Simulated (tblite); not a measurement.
Species: C5H4NO2S (doublet state).
Cartesian coordinates in Å at the GFN2-xTB level; atoms count from 1:
```xyz
13
C5H4NO2S angstrom
C     -1.9705   -0.0329    0.6208
S     -1.0560   -0.2026   -0.9377
O     -1.7550   -1.1191   -1.7896
O     -0.7341    1.1022   -1.4345
C      0.4647   -1.0162   -0.4177
C      1.4367   -0.2930    0.1202
C      2.2732    0.4718    0.6225
C      3.2174    1.2449    1.1789
N      4.0314    1.9072    1.6659
H     -1.3923    0.5939    1.2873
H     -2.9195    0.4345    0.3864
H     -2.1248   -1.0211    1.0341
H      0.5243   -2.0691   -0.6172
```

The geometry is computed with GFN2-xTB (gas phase). This method treats the open shell by occupation alone, without spin polarisation.

Take the most abundant isotopes and a rigid rotor. The values belong to one conformer with, in the numbering `[CH3:1][S:2](=[O:3])(=[O:4])[CH:5][C:6]#[C:7][C:8]#[N:9]`, C1–S2–C5–C6 -81°.

(1) Give the principal moments of inertia and the rotational constants in cm⁻¹.

(2) Classify the top.

(3) What does the inertial defect say?

(4) Give the other two planar moments, Paa and Pbb, and the rms extents of the mass along the axes.

(5) Where do the levels up to J = 3 lie, in MHz?

(6) Estimate the classical rotational partition function at 25 K, 100 K and 500 K.

## Answers

(1) Ia = 129.16, Ib = 818.37, Ic = 830.65 u·Å²; 505379 MHz·u·Å²/I gives 3913, 617.5 and 608.4 MHz, that is A = 0.13052, B = 0.02060, C = 0.02029 cm⁻¹.

(2) A near-prolate asymmetric top; Ray's κ = -0.994.

(3) Not planar: Δ = Ic − Ia − Ib = -116.87 u·Å². For a rigid frame Δ = −2 Σ m c², so Σ m c² = 58.44 u·Å² lies off the ab plane: 8.25 from hydrogen and 50.19 from heavier atoms. The atom farthest from that plane is 2.15 Å away.

(4) Paa = Σ m a² = (Ib + Ic − Ia)/2 = 759.93 and Pbb = Σ m b² = (Ia + Ic − Ib)/2 = 70.72 u·Å². With the mass M = 142.00 u, the rms extents √(P/M) along a, b and c are 2.31, 0.71, 0.64 Å.

(5) Above 0(0,0):
J = 1: 1(0,1) 1226, 1(1,1) 4521, 1(1,0) 4530
J = 2: 2(0,2) 3678, 2(1,2) 6964, 2(1,1) 6991, 2(2,1) 16878, 2(2,0) 16878
J = 3: 3(0,3) 7356, 3(1,3) 10628, 3(1,2) 10683, 3(2,2) 20555, 3(2,1) 20556, 3(3,1) 37055, 3(3,0) 37055
Those of J = 1 are B + C, A + C and A + B.

(6) Point group C1, symmetry number σ = 1; q = (√π/σ)·√((kT/h)³/(ABC)), k/h = 20836.6 MHz/K: 17400 at 25 K, 139000 at 100 K, 1550000 at 500 K.

For this open shell read J as N, the rotation without spin; fine and hyperfine splittings come on top. Its lowest GFN2-xTB frequency is 9 cm⁻¹, too small to tell a flat minimum from a shallow saddle. These are rigid-rotor constants of the computed structure; measured ground-state constants (B0) also hold zero-point vibration.

Wall times with 13 atoms in the input: GFN2-xTB harmonic vibrations run, 0.35 s; GFN2-xTB geometry optimisation, 0.51 s. They ran on one thread of Arm Neoverse V2. Each time covers all that its run computed. The hosts were shared with other jobs, which can slow a run.
